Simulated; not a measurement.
Results of a calculation; reference values are marked as such.
Fractional charge and spin in the 6s shell of neptunium: the spin-up occupation runs from 0 to 1 and the spin-down occupation from 0 to 1; the fullest corner is Np2+, [Xe] 4f14 5d10 5f(up 2.5, down 2.5) 6p6 6s(up 1, down 1). Level of theory: scalar-relativistic Kohn-Sham, PBE, spin-polarised, spherical densities, point nucleus (a radial shooting solver on a logarithmic mesh with Libxc functionals). Energy (eV) minus the two flat planes that join the four corners (they meet along the diagonal where the two added fractions sum to one electron); zero is where a piecewise linear energy would lie.

| down \ up | 0 | 0.25 | 0.5 | 0.75 | 1 |
|---|---|---|---|---|---|
| 0 | 0.000 | -1.233 | -1.638 | -1.223 | 0.000 |
| 0.25 | -1.233 | -1.585 | -1.118 | 0.155 | -1.150 |
| 0.5 | -1.638 | -1.118 | 0.206 | -1.049 | -1.523 |
| 0.75 | -1.223 | 0.155 | -1.049 | -1.473 | -1.134 |
| 1 | 0.000 | -1.150 | -1.523 | -1.134 | 0.000 |

Corners above the fullest one (they belong to Np3+ and the next ion): (up 1, down 0) 66.233 eV, (up 0, down 1) 66.233 eV, (up 0, down 0) 145.96 eV. With half an added electron in each spin the energy lies 0.206 eV from the planes, and with half an added electron in spin up alone -1.638 eV. The planes are only a guide here: the flat-plane condition holds for ground states with one frontier orbital, while this shell lies below other occupied shells, so the corners above the fullest one are inner-hole states and not the ground states of those ions.

Time and hardware: 15 timed runs behind this took 0.48 to 0.49 s of wall time each (median 0.49 s), on one thread of Arm Neoverse N1. The hosts were shared with other jobs, which can slow a run.
